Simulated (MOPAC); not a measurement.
MOPAC input (AM1):

```
AM1 FORCE THERMO(298,298) PRECISE LET UHF MS=0.5 GEO-OK AUX(PRECISION=9) THREADS=1
C2H2Cl

C     1.65166719 1   -0.31464278 1    0.02170358 1
C     0.62286415 1    0.47868283 1    0.01222037 1
Cl   -0.98904698 1   -0.07194933 1   -0.01475552 1
H     2.28371360 1   -1.16621531 1    0.02506907 1
H     0.69598818 1    1.57604321 1    0.02068926 1
```

Output:

```
 *******************************************************************************
 **                                                                           **
 **                              MOPAC v23.2.5                                **
 **                                                                           **
 *******************************************************************************
 ** MOPAC's Digital Object Identifier: https://doi.org/10.5281/zenodo.6511958 **
 **                                                                           **
 ** Please cite the open-source release paper for use of this MOPAC version:  **
 ** J. E. Moussa and J. J. P. Stewart (2026)                                  **
 ** MOPAC: An open-source semiempirical molecular orbital program             **
 ** J. Open Source Softw., 11(119), 8025, https://doi.org/10.21105/joss.08025 **
 *******************************************************************************

                              AM1 CALCULATION RESULTS

 *******************************************************************************
 *  AM1        - The AM1 Hamiltonian to be used
 *  GEO-OK     - OVERRIDE INTERATOMIC DISTANCE AND OTHER SAFETY CHECKS
 *  UHF        - UNRESTRICTED HARTREE-FOCK CALCULATION
 *  MS=        - IN MECI, MAGNETIC COMPONENT OF SPIN =  0.5
 *  LET        - OVERRIDE SOME SAFETY CHECKS
 *  PRECISE    - TIGHTER CRITERIA TO BE USED
 *  FORCE      - FORCE CALCULATION SPECIFIED
 *  AUX        - OUTPUT AUXILIARY INFORMATION
 *  THERMO     - THERMODYNAMIC QUANTITIES TO BE CALCULATED
 *******************************************************************************
AM1 FORCE THERMO(298,298) PRECISE LET UHF MS=0.5 GEO-OK AUX(PRECISION=9) THREADS=1
 C2H2Cl

   ATOM   CHEMICAL          X               Y               Z
  NUMBER   SYMBOL      (ANGSTROMS)     (ANGSTROMS)     (ANGSTROMS)

     1       C          1.65166719  *  -0.31464278  *   0.02170358  *
     2       C          0.62286415  *   0.47868283  *   0.01222037  *
     3      Cl         -0.98904698  *  -0.07194933  *  -0.01475552  *
     4       H          2.28371360  *  -1.16621531  *   0.02506907  *
     5       H          0.69598818  *   1.57604321  *   0.02068926  *

          CARTESIAN COORDINATES

    NO.       ATOM           X           Y           Z

     1         C          1.6517     -0.3146      0.0217
     2         C          0.6229      0.4787      0.0122
     3        Cl         -0.9890     -0.0719     -0.0148
     4         H          2.2837     -1.1662      0.0251
     5         H          0.6960      1.5760      0.0207

  H: (AM1): M.J.S. DEWAR ET AL, J. AM. CHEM. SOC. 107 3902-3909 (1985)
  C: (AM1): M.J.S. DEWAR ET AL, J. AM. CHEM. SOC. 107 3902-3909 (1985)
 Cl: (AM1): M.J.S. DEWAR AND E. G. ZOEBISCH, THEOCHEM, 180, 1 (1988).

           Empirical Formula: C2 H2 Cl  =     5 atoms

      MOLECULAR POINT GROUP   :   Cs

          UHF CALCULATION, NO. OF ALPHA ELECTRONS =    9
                           NO. OF BETA  ELECTRONS =    8

          HEAT OF FORMATION =      51.373559 KCALS/MOLE
[...]
 TRANSITION DIPOLE   2.4440         C 1 -- C 2         +29.6% ( 89.1%)      0.0%
 TRAVEL (Ang.)       0.1044         C 2 -- H 5         +20.6% ( 74.4%)     36.2%
 REDUCED MASS        7.5671         C 1 -- H 4          +5.2% ( 37.5%)     94.2%
 EFFECTIVE MASS     18.6201
 FORCE CONSTANT      2.9833

 VIBRATION          5    2A"         ATOM PAIR     ENERGY CONTRIBUTION    RADIAL
 FREQUENCY           844.68         C 2 -- H 5         +67.6% ( 77.8%)      0.0%
 TRANSITION DIPOLE   0.7565         C 1 -- H 4         +23.5% ( 45.8%)      0.0%
 TRAVEL (Ang.)       0.3523         C 2 -- Cl3          +4.9% ( 21.0%)      0.0%
 REDUCED MASS        0.6430         C 1 -- C 2          +3.9% ( 18.8%)      0.0%
 EFFECTIVE MASS      2.0413
 FORCE CONSTANT      0.2703

 VIBRATION          6    4A'         ATOM PAIR     ENERGY CONTRIBUTION    RADIAL
 FREQUENCY          1144.30         C 2 -- H 5         +93.2% ( 97.8%)      0.1%
 TRANSITION DIPOLE   0.2526         C 2 -- Cl3          +2.7% ( 16.8%)     45.6%
 TRAVEL (Ang.)       0.2550         C 1 -- C 2          +2.5% ( 16.1%)      2.7%
 REDUCED MASS        0.9063         C 1 -- H 4          +1.5% ( 12.4%)     63.9%
 EFFECTIVE MASS      1.4667
 FORCE CONSTANT      0.6992

 VIBRATION          7    5A'         ATOM PAIR     ENERGY CONTRIBUTION    RADIAL
 FREQUENCY          1716.81         C 1 -- C 2         +56.6% (104.7%)    100.0%
 TRANSITION DIPOLE   1.0713         C 2 -- Cl3         +16.0% ( 55.7%)     35.0%
 TRAVEL (Ang.)       0.0866         C 2 -- H 5         +14.5% ( 53.0%)     16.5%
 REDUCED MASS        5.2314         C 1 -- H 4         +12.8% ( 49.9%)     92.9%
 EFFECTIVE MASS     12.2484
 FORCE CONSTANT      9.0848

 VIBRATION          8    6A'         ATOM PAIR     ENERGY CONTRIBUTION    RADIAL
 FREQUENCY          3144.67         C 2 -- H 5         +98.0% (100.0%)     99.9%
 TRANSITION DIPOLE   0.5882         C 1 -- C 2          +1.0% ( 10.2%)     41.0%
 TRAVEL (Ang.)       0.1518         C 2 -- Cl3          +1.0% ( 10.0%)      9.4%
 REDUCED MASS        0.9300
 EFFECTIVE MASS      1.4232
 FORCE CONSTANT      5.4188

 VIBRATION          9    7A'         ATOM PAIR     ENERGY CONTRIBUTION    RADIAL
 FREQUENCY          3401.95         C 1 -- H 4         +97.9% ( 99.9%)    100.0%
 TRANSITION DIPOLE   0.9830         C 1 -- C 2          +2.1% ( 14.7%)     96.1%
 TRAVEL (Ang.)       0.1458
 REDUCED MASS        0.9320
 EFFECTIVE MASS      1.6112
 FORCE CONSTANT      6.3552

      SYMMETRY NUMBER FOR POINT-GROUP Cs  =  1

          SYSTEM IS A GROUND STATE

 C2H2Cl

          MOLECULE IS NOT LINEAR

          THERE ARE  9 GENUINE VIBRATIONS IN THIS SYSTEM
          THIS THERMODYNAMICS CALCULATION IS LIMITED TO
          MOLECULES WHICH HAVE NO INTERNAL ROTATIONS

                    CALCULATED THERMODYNAMIC PROPERTIES
                                          *
   TEMP. (K)   PARTITION FUNCTION   H.O.F.    ENTHALPY  HEAT CAPACITY ENTROPY
                                   KCAL/MOL   CAL/MOLE    CAL/K/MOL  CAL/K/MOL

 298.00  VIB.     0.1466D+01                   542.1093     5.1190     2.5790
         ROT.     0.1753D+05                   888.2803     2.9808    22.3993
         INT.     0.2570D+05                  1430.3896     8.0998    24.9783
         TRA.     0.4662D+27                  1480.4672     4.9680    38.2662
         TOT.                       51.374    2910.8567    13.0678    63.2445

   *: NOTE: HEATS OF FORMATION ARE RELATIVE TO THE
            ELEMENTS IN THEIR STANDARD STATE AT 298K
              (=  Standard Enthalpy of Formation).

            Hvib:  Zero-point energy is not included.
                   frequencies of less than zero cm-1 are not included.
            Hrot = (3/2)RT
            Htra = (3/2)RT + pV = (5/2)RT

            Heat capacity is Cp, not Cv

          For more information, see: HTTP://OpenMOPAC.net/Manual/thermochemistry.html

           FORCE CONSTANT IN CARTESIAN COORDINATES (Millidynes/A)

    ATOM   CHEMICAL       X               Y               Z
   NUMBER   SYMBOL  FORCE CONSTANT  FORCE CONSTANT  FORCE CONSTANT

      1       C       16.841041        1.253359        0.830877
      2       C       12.961118        6.096607        1.481596
      3      Cl        1.792736        3.204346        0.093068
      4       H        5.904061        0.505907        0.262133
      5       H        2.287330        3.934236        0.264894

 **********************
 *                    *
 * JOB ENDED NORMALLY *
 *                    *
 **********************

 == MOPAC DONE ==
```
